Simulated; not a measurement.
Coulomb parameter of the 6d shell of the dubnium ion Db2+ in the model configuration [Rn] 5f14 6d1 7s1 7p1, as a second difference U = [E(n + 0.5) + E(n - 0.5) - 2 E(n)] / (0.5)^2 with all orbitals relaxed. "Bare": the charge of the atom changes with n. "Screened": the 7p shell takes up the change at fixed total charge, which measures U(6d,6d) + U(7p,7p) - 2 U(6d,7p). Method: scalar-relativistic Kohn-Sham, SCAN, spin-unpolarised, spherical densities, finite nucleus; meta-GGA in the generalised Kohn-Sham scheme; Fermi nuclear charge, rms radius 5.96 fm (estimated from 0.836 A^(1/3) + 0.57 fm); computed with a radial shooting solver on a logarithmic mesh with Libxc functionals.

\begin{tabular}{lrr}
case & configuration & E - E(n) (eV) \\ \hline
start & [Rn] 5f14 6d1 7s1 7p1 & 0.000 \\
bare +0.5 & [Rn] 5f14 6d1.5 7s1 7p1 & -9.616 \\
bare -0.5 & [Rn] 5f14 6d0.5 7s1 7p1 & 12.052 \\
screened +0.5 & [Rn] 5f14 6d1.5 7s1 7p0.5 & -3.688 \\
screened -0.5 & [Rn] 5f14 6d0.5 7s1 7p1.5 & 3.927 \\
\end{tabular}

U(bare) = 9.747 eV, U(screened by 7p) = 0.954 eV, against the Slater integral F0(6d,6d) = 11.902 eV with frozen orbitals.

Cost: 5 timed runs behind this took 0.18 s of wall time each, on one thread (processor not recorded).
